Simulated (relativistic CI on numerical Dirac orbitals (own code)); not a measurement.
# Magnetism of No3+, 5f13, in a crystal field

Calculated by Dirac-Coulomb-Breit CI, separate exchange-only KLI orbitals for each configuration, model QED (radiative potential, 1s self-energy scaled to tabulated hydrogen-like ionisation energies), valence Slater integrals scaled by 0.7, one configuration in a parametric crystal field (own radial code).

Field parameters in Wybourne normalisation; cubic f-shell fields have B⁴₄ = √(5/14) B⁴₀ and B⁶₄ = −√(7/2) B⁶₀. The field is a parameter set, without covalency.

S is read from ⟨S²⟩ = S(S + 1).

Powder χT (cm³ K mol⁻¹) by Van Vleck's formula, with temperature-independent terms:

| Field | 2 K | 5 K | 10 K | 20 K | 50 K | 100 K | 200 K | 300 K |
| --- | --- | --- | --- | --- | --- | --- | --- | --- |
| C2v, B20 = 1920, B22 = -530, B40 = -2190, B42 = 140, B44 = 1780, B60 = -30, B62 = -360, B64 = -280, B66 = -470 cm⁻¹ | 1.51 | 1.51 | 1.52 | 1.55 | 1.61 | 1.72 | 1.93 | 2.1 |
| D3h, B20 = 2810, B40 = -400, B60 = 230, B66 = 1850 cm⁻¹ | 1.37 | 1.39 | 1.42 | 1.49 | 1.7 | 2 | 2.28 | 2.38 |
| D3h, B20 = 1280, B40 = -620, B60 = -1460, B66 = 1560 cm⁻¹ | 0.396 | 0.432 | 0.492 | 0.612 | 0.973 | 1.52 | 2.09 | 2.29 |
| Oh, B40 = -4650, B60 = 1120 cm⁻¹ | 1.15 | 1.15 | 1.16 | 1.17 | 1.21 | 1.27 | 1.39 | 1.51 |
| Oh, B40 = -4320, B60 = 1960 cm⁻¹ | 1.16 | 1.16 | 1.16 | 1.17 | 1.21 | 1.26 | 1.36 | 1.47 |
| Oh, B40 = -3030, B60 = 400 cm⁻¹ | 1.13 | 1.14 | 1.15 | 1.17 | 1.24 | 1.35 | 1.56 | 1.77 |

(1) For Oh, B40 = -3030, B60 = 400 cm⁻¹: what effective moment follows at 300 K?

## Answers

(1) μ_eff = √(8χT) = 3.76 μB. The LS value g√(J(J + 1)) of the free ion's 2F°_7/2 level is 4.54 μB.
